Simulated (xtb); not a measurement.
xtb input (GFN1-xTB):

```bash
xtb mol.xyz --gfn 1 --sp --chrg -1 --uhf 0
```
mol.xyz:
```
13

C      1.44426070    -0.53658161    -0.27402555
C      1.36902390     0.90871354     0.23061831
C     -0.09966705     0.54899598     0.74559223
C      0.14065038    -0.72927474     0.15909879
C     -1.28634728    -0.95967727    -0.32215211
C     -1.37294596     0.60773327    -0.18472220
H      2.26019345    -1.18278387    -0.58882787
H      1.29799486     1.63376910    -0.58908418
H      2.10293262     1.28829290     0.96136211
H     -1.43086623    -1.37938019    -1.32226701
H     -1.92490781    -1.48935370     0.39132526
H     -1.16856776     1.04398640    -1.17825130
H     -2.30662743     1.04601428     0.19928636
```

Output:

```
           -------------------------------------------------
          |                Calculation Setup                |
           -------------------------------------------------

           -------------------------------------------------
          |                 G F N 1 - x T B                 |
           -------------------------------------------------

        Reference                      10.1021/acs.jctc.7b00118
      * Hamiltonian:
        H0-scaling (s, p, d)           1.850000    2.250000    2.000000
        zeta-weighting                 0.000000
      * Dispersion:
        s8                             2.400000
        a1                             0.630000
        a2                             5.000000
        s9                             0.000000
      * Repulsion:
        kExp                           1.500000
        rExp                           1.000000
      * Coulomb:
        alpha                          2.000000
        third order                    atomic
        anisotropic                    false
      * Halogen bond correction:
        rad-scale                      1.300000
        damping                        0.440000

          ...................................................
          :                      SETUP                      :
          :.................................................:
          :  # basis functions                  38          :
          :  # atomic orbitals                  38          :
          :  # shells                           26          :
          :  # electrons                        32          :
          :  # halogen bonds                     0          :
          :  max. iterations                   250          :
          :  Hamiltonian                  GFN1-xTB          :
          :  restarted?                      false          :
          :  GBSA solvation                  false          :
          :  PC potential                    false          :
          :  electronic temp.          300.0000000     K    :
          :  accuracy                    1.0000000          :
          :  -> integral cutoff          0.2500000E+02      :
          :  -> integral neglect         0.1000000E-07      :
          :  -> SCF convergence          0.1000000E-05 Eh   :
          :  -> wf. convergence          0.2000000E-04 e    :
          :  Broyden damping             0.4000000          :
          :  net charge                         -1          :
          :  unpaired electrons                  0          :
          ...................................................

 iter      E             dE          RMSdq      gap      omega  full diag
   1    -16.6757593 -0.166758E+02  0.958E+00    3.40       0.0  T
   2    -16.7045069 -0.287475E-01  0.569E+00    2.83       1.0  T
   3    -16.7043021  0.204719E-03  0.869E-01    2.92       1.0  T
   4    -16.7062995 -0.199734E-02  0.134E-01    2.83       1.0  T
   5    -16.7064515 -0.152030E-03  0.260E-02    2.85       1.1  T
   6    -16.7064550 -0.353470E-05  0.544E-03    2.86       5.1  T
   7    -16.7064553 -0.213980E-06  0.101E-03    2.85      27.6  T
   8    -16.7064553 -0.333993E-08  0.273E-04    2.85     101.7  T
   9    -16.7064553 -0.317947E-09  0.643E-05    2.85     431.4  T
  10    -16.7064553 -0.180798E-10  0.152E-05    2.85    1818.7  T

   *** convergence criteria satisfied after 10 iterations ***

         #    Occupation            Energy/Eh            Energy/eV
      -------------------------------------------------------------
         1        2.0000           -0.4483119             -12.1992
       ...           ...                  ...                  ...
        10        2.0000           -0.2919173              -7.9435
        11        2.0000           -0.2856136              -7.7719
        12        2.0000           -0.2502702              -6.8102
        13        2.0000           -0.2272082              -6.1826
        14        2.0000           -0.2107185              -5.7339
        15        2.0000           -0.1497627              -4.0753
        16        2.0000           -0.1125388              -3.0623 (HOMO)
        17                         -0.0076710              -0.2087 (LUMO)
        18                          0.0700883               1.9072
        19                          0.0826734               2.2497
        20                          0.0944095               2.5690
        21                          0.1072620               2.9187
       ...                                ...                  ...
        38                          0.8786525              23.9094
      -------------------------------------------------------------
                  HL-Gap            0.1048678 Eh            2.8536 eV
             Fermi-level           -0.0601049 Eh           -1.6355 eV

 SCC (total)                   0 d,  0 h,  0 min,  0.010 sec
 SCC setup                      ...        0 min,  0.000 sec (  0.923%)
 Dispersion                     ...        0 min,  0.000 sec (  0.426%)
 classical contributions        ...        0 min,  0.000 sec (  0.253%)
 integral evaluation            ...        0 min,  0.002 sec ( 23.866%)
 iterations                     ...        0 min,  0.003 sec ( 26.250%)
 molecular gradient             ...        0 min,  0.005 sec ( 46.955%)
 printout                       ...        0 min,  0.000 sec (  1.167%)

         :::::::::::::::::::::::::::::::::::::::::::::::::::::
         ::                     SUMMARY                     ::
         :::::::::::::::::::::::::::::::::::::::::::::::::::::
         :: total energy             -16.491903626014 Eh    ::
         :: gradient norm              0.035373509624 Eh/a0 ::
         :: HOMO-LUMO gap              2.853597067351 eV    ::
         ::.................................................::
         :: SCC energy               -16.706455255920 Eh    ::
         :: -> electrostatic           0.113516500208 Eh    ::
         :: repulsion energy           0.219022808674 Eh    ::
         :: dispersion energy         -0.004471178769 Eh    ::
         :: halogen bond corr.         0.000000000000 Eh    ::
         :: add. restraining           0.000000000000 Eh    ::
         :: total charge              -1.000000000000 e     ::
         :::::::::::::::::::::::::::::::::::::::::::::::::::::

           -------------------------------------------------
          |                Property Printout                |
           -------------------------------------------------

    * Orbital Energies and Occupations

         #    Occupation            Energy/Eh            Energy/eV
      -------------------------------------------------------------
         1        2.0000           -0.4483119             -12.1992
       ...           ...                  ...                  ...
         4        2.0000           -0.3862701             -10.5109
         5        2.0000           -0.3695085             -10.0548
         6        2.0000           -0.3524203              -9.5898
         7        2.0000           -0.3288716              -8.9491
         8        2.0000           -0.3103087              -8.4439
         9        2.0000           -0.3016617              -8.2086
        10        2.0000           -0.2919173              -7.9435
        11        2.0000           -0.2856136              -7.7719
        12        2.0000           -0.2502702              -6.8102
        13        2.0000           -0.2272082              -6.1826
        14        2.0000           -0.2107185              -5.7339
        15        2.0000           -0.1497627              -4.0753
        16        2.0000           -0.1125388              -3.0623 (HOMO)
        17                         -0.0076710              -0.2087 (LUMO)
Note: The following floating-point exceptions are signalling: IEEE_DENORMAL
normal termination of xtb
        18                          0.0700883               1.9072
        19                          0.0826734               2.2497
        20                          0.0944095               2.5690
        21                          0.1072620               2.9187
        22                          0.1180220               3.2115
        23                          0.1341464               3.6503
        24                          0.1550059               4.2179
        25                          0.1825734               4.9681
        26                          0.2051717               5.5830
        27                          0.2698495               7.3430
       ...                                ...                  ...
        38                          0.8786525              23.9094
      -------------------------------------------------------------
                  HL-Gap            0.1048678 Eh            2.8536 eV
             Fermi-level           -0.0601049 Eh           -1.6355 eV

  Mulliken/CM5 charges         n(s)   n(p)   n(d)
     1C    -0.24674 -0.30098   1.039  3.208  0.000
     2C     0.00485 -0.09088   1.014  2.981  0.000
     3C    -0.40498 -0.41637   1.259  3.146  0.000
     4C     0.00728 -0.00373   1.104  2.888  0.000
     5C    -0.05893 -0.15924   1.024  3.035  0.000
     6C    -0.00590 -0.10443   1.022  2.984  0.000
     7H    -0.05081  0.00189   1.051  0.000  0.000
     8H    -0.03656  0.01791   1.037  0.000  0.000
     9H    -0.06130 -0.00984   1.061  0.000  0.000
    10H    -0.03292  0.02011   1.033  0.000  0.000
    11H    -0.02805  0.02585   1.028  0.000  0.000
    12H    -0.02877  0.02524   1.029  0.000  0.000
    13H    -0.05717 -0.00554   1.057  0.000  0.000

Wiberg/Mayer (AO) data.
largest (>0.10) Wiberg bond orders for each atom

 ---------------------------------------------------------------------------
     #   Z sym  total        # sym  WBO       # sym  WBO       # sym  WBO
 ---------------------------------------------------------------------------
     1   6 C    3.859 --     4 C    1.586     2 C    1.040     7 H    0.977
                             3 C    0.152
     2   6 C    3.986 --     1 C    1.040     9 H    0.976     8 H    0.968
                             3 C    0.931
     3   6 C    3.371 --     4 C    1.236     6 C    0.938     2 C    0.931
                             1 C    0.152
     4   6 C    3.936 --     1 C    1.586     3 C    1.236     5 C    0.983
     5   6 C    3.988 --     6 C    0.991     4 C    0.983    11 H    0.981
                            10 H    0.980
     6   6 C    3.975 --     5 C    0.991    13 H    0.979    12 H    0.977
                             3 C    0.938
     7   1 H    1.008 --     1 C    0.977
     8   1 H    1.030 --     2 C    0.968
     9   1 H    1.029 --     2 C    0.976
    10   1 H    1.018 --     5 C    0.980
    11   1 H    1.025 --     5 C    0.981
    12   1 H    1.012 --     6 C    0.977
    13   1 H    1.037 --     6 C    0.979
 ---------------------------------------------------------------------------

Topologies differ in total number of bonds
Writing topology from bond orders to xtbtopo.mol

 dipole moment from electron density (au)
     X       Y       Z
  -0.5104  -0.3078  -1.0091  total (Debye):    2.979

           -------------------------------------------------
          | TOTAL ENERGY              -16.491903626014 Eh   |
          | GRADIENT NORM               0.035373509624 Eh/α |
          | HOMO-LUMO GAP               2.853597067351 eV   |
           -------------------------------------------------

------------------------------------------------------------------------
------------------------------------------------------------------------
 total:
 SCF:
```

It need not be the lowest isomer of its formula. Whether it binds its extra electron was not tested at this geometry.
